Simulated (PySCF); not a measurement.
Screening by computed properties: pick the candidate that meets the target.

All species are isolated and taken at one optimised geometry, non-relativistic unless stated. Electronic properties by PySCF.

The conformers computed, where there is a choice (atom-mapped SMILES and torsion angles):
- `[CH3:1][CH:2]([CH3:3])[CH2:4][CH2:5][C:6]([F:7])([F:8])[F:9]`: C1–C2–C4–C5 -64°, C2–C4–C5–C6 -174°, C4–C5–C6–F7 -60°
- `[CH2:1]=[C:2]([CH3:3])[O:4][Si:5]([CH3:6])([CH3:7])[CH3:8]`: C1–C2–O4–Si5 5°, C2–O4–Si5–C6 60°
- `[CH3:1][C@@H:2]([CH2:3][F:4])[CH2:5][C@@H:6]([F:7])[CH2:8][F:9]`: C1–C2–C3–F4 62°, C1–C2–C5–C6 63°, C2–C5–C6–F7 55°, C5–C6–C8–F9 -45°
- `[CH3:1][CH2:2][CH2:3][S:4](=[O:5])(=[O:6])[OH:7]`: C1–C2–C3–S4 72°, C2–C3–S4–O5 -82°, H–O7–S4–C3 -133°
- `[CH3:1]/[C:2]([SiH3:3])=[P:4]\[c:5]1[cH:6][cH:7][s:8][cH:9]1`: C2–P4–C5–C6 -66°
- `[CH2:1]=[CH:2][c:3]1[p:4][cH:5][cH:6][p:7][c:8]1[CH2:9][CH3:10]`: C1–C2–C3–P4 -1°, P7–C8–C9–C10 0°

Question: Wanted: HOMO energy above -9.2 eV (PBE0/pcSseg-1) and dipole moment above 3 D (PBE0/pcSseg-1), at GFN2-xTB geometries. Which candidate meets both?
A. `CCCS(=O)(=O)O`
B. `C[C@@H](CF)C[C@@H](F)CF`
C. `C=C(C)O[Si](C)(C)C`
D. `CC(C)CCC(F)(F)F`

Answer: A. Computed values:
| species | HOMO energy | dipole moment |
| --- | --- | --- |
| CC(C)CCC(F)(F)F | -9.39 eV | 2.64 D |
| C[C@@H](CF)C[C@@H](F)CF | -8.98 eV | 1.68 D |
| CCCS(=O)(=O)O | -8.82 eV | 3.27 D |
| C=C(C)O[Si](C)(C)C | -6.61 eV | 0.34 D |

Question: Wanted: smallest rotational constant between 0.5 GHz and 1.3 GHz (GFN2-xTB) and HOMO–LUMO gap above 9 eV (PBE0/pcSseg-1), at GFN2-xTB geometries. Which candidate meets both?
A. `C=C(O[Si](C)(C)C)C`
B. `CCCS(=O)(=O)O`
C. `CCc1c(pccp1)C=C`
D. `C/C([SiH3])=P\c1ccsc1`
E. `CC(C)CCC(F)(F)F`

Answer: E. Computed values:
```
              species  smallest rotational constant  HOMO–LUMO gap
C/C([SiH3])=P\c1ccsc1                     0.435 GHz        5.03 eV
      CCc1c(pccp1)C=C                     0.551 GHz        4.18 eV
      CC(C)CCC(F)(F)F                     0.683 GHz       10.65 eV
   C=C(O[Si](C)(C)C)C                     0.985 GHz        7.48 eV
        CCCS(=O)(=O)O                     1.553 GHz        9.74 eV
```

Timing: 6 timed runs behind this (PBE0/pcSseg-1 NMR shielding; inputs of 15 to 22 atoms) needed 20 s to 2.1 min of wall time each (median 50 s), on one thread of various AMD EPYC, Arm Neoverse and Intel Xeon processors (where recorded). Some hosts were shared with other jobs, which can slow a run.
